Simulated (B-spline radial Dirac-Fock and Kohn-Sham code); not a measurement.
**Bh⁺: non-radiative channels of the 2s vacancy**

System: the Bh⁺ ion, [Rn] 5f14 6d4 7s2 (predicted ground configuration).

The computed values come from a radial atomic solver: a relativistic independent-particle model: LDA orbitals of the hole state, radiative multipoles to third order, Auger rates from the Coulomb interaction with a continuum orbital, Dirac-Fock energies. Kinetic energies are configuration averages from the vacuum level; the two-hole energies are estimated from single-hole states.

```csv
transition,kinetic energy (eV),width (meV),share (%)
L1-L3M1,140.3,1190,8.0
L1-L3M2,605.3,374,2.5
L1-L3M3,2639.6,390,2.6
L1-L3M4,3346.9,3200,21.4
L1-L3M5,3721.2,3590,24.0
L1-L3N4,7857.6,598,4.0
L1-L3N5,7957.7,666,4.5
L1-L3N6,8430.9,289,1.9
L1-L3N7,8459.2,330,2.2
L1-M1M3,18131.2,271,1.8
```

Coster-Kronig rates are the weakest part of this model and often come out 1.5 to 2.5 times too large. The listed channels hold 73 % of the non-radiative rate. Summed by principal shells, of 14.9 eV in all: LLM 58.5 %, LLN 18.7 %, LMM 9.8 %, LLO 5.6 %, LMN 4.6 %, LMO 1.2 %.
